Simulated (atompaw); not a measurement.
## Pseudopotential generation for Te (Z = 52): PAW (atompaw), PBEsol, scalar-relativistic.

The input file (atompaw 4.2.0.5):

```
Te 52
GGA-PBESOL scalarrelativistic loggrid 1500 logderivrange -3 5 201
5 5 4 0 0 0
5 1 4
0 0 0
c
c
c
c
v
c
c
c
v
c
c
1
2.50 1.95 1.85 2.25
y
-0.4
n
y
4.1
n
bloechl sinc
bessel
PWSCFOUT
UPFDX 0.0125d0 UPFXMIN -7.d0 UPFZMESH 52.d0
END
```

Command:

```bash
atompaw < Te.input > Te.log
```

The program printed (summary file):

```
Completed calculations for Te (AE)

 Exchange-correlation type: GGA, Perdew-Burke-Ernzerhof modified (PBEsol)

 Radial integration grid is logarithmic
 r0 =   1.6774151E-04 h =   8.7225585E-03   n =      1500 rmax =   8.0000000E+01

 Scalar relativistic calculation

 AEatom converged in  35 iterations
   nz     =  52.00
   delta  =       8.915756209542E-17

 All Electron Orbital energies:
  n  l      occupancy      energy
  1  0      2.0000000E+00 -2.3235329E+03
  2  0      2.0000000E+00 -3.5633240E+02
  3  0      2.0000000E+00 -7.0892884E+01
  4  0      2.0000000E+00 -1.2064521E+01
  5  0      2.0000000E+00 -1.1136611E+00
  2  1      6.0000000E+00 -3.1992610E+02
  3  1      6.0000000E+00 -5.9060635E+01
  4  1      6.0000000E+00 -8.3959708E+00
  5  1      4.0000000E+00 -4.3863717E-01
  3  2      1.0000000E+01 -4.1158928E+01
  4  2      1.0000000E+01 -3.0566579E+00

 Total energy
   Total                    :   -13583.17079964557161

 ---
 Completed calculations for Te (SC)

 Exchange-correlation type: GGA, Perdew-Burke-Ernzerhof modified (PBEsol)

 Radial integration grid is logarithmic
 r0 =   1.6774151E-04 h =   8.7225585E-03   n =      1500 rmax =   8.0000000E+01

 Scalar relativistic calculation

 SCatom converged in   3 iterations
   nz     =  52.00
   delta  =       6.243989578169E-17

 Valence Electron Orbital energies:
  n  l      occupancy      energy
   5  0      2.0000000E+00 -1.1136611E+00
   5  1      4.0000000E+00 -4.3863717E-01

 Total energy
   Total                    :   -13583.17079964703771
   Valence                  :     -356.51528130512986

 PAW parameters:
       lmax =            1
         rc =    2.5070483795999370
        irc =         1103
   rc_shape =    1.9637501172663949
    rc_vloc =    1.8636110494803002
    rc_core =    2.2578838662757850
   Vloc: truncated form - Vps(r)=A.sin(qr)/r for r<rc
   Projector type: Bloechl + Gram-Schmidt ortho.
   Sinc^2 compensation charge shape zeroed at   1.9638E+00

 Number of basis functions     4
 No.   n  nodes  l      Energy         Cp coeff         Occ
  1    5    4    0   -0.1113661E+01 -0.5263789E+01  0.2000000E+01
  2  999    5    0   -0.4000000E+00  0.5636057E+01  0.0000000E+00
  3    5    3    1   -0.4386372E+00 -0.4870532E+01  0.4000000E+01
  4  999    4    1    0.4100000E+01 -0.8084620E+01  0.0000000E+00

 Eigenvalues of overlap operator (in the basis of projectors):
    1        2.67417625E-03
    2        3.71569105E-01
    3        4.57831908E-01
    4        2.85998490E+00

 Orbital leakage outside PAW augmentation regions
   orb  is_core?  %out_of_sphere
   1 0    T           0.00
   2 0    T           0.00
   3 0    T           0.00
   4 0    T           0.00
   5 0    F          24.80
   2 1    T           0.00
   3 1    T           0.00
   4 1    T           0.01
   5 1    F          49.88
   3 2    T           0.00
   4 2    T           0.34

 Summary of PAW energies
   Total valence energy     :   -356.51528956628846
   Smooth energy            :     18.14619907969943
   One center               :   -374.66148864598790
   Smooth kinetic           :      4.94962693647609
   Vloc energy              :      2.20976229897594
   Smooth exch-corr         :     -5.38149894655791
   One-center xc            :   -339.80766348315558
```

Note: ghost state, extra bound levels that the all-electron valence spectrum of the same l lacks: s at -11.3 eV. A true bound ghost makes a file unfit for plane-wave use.

The run took about 5.1 s on one core of a shared server CPU.
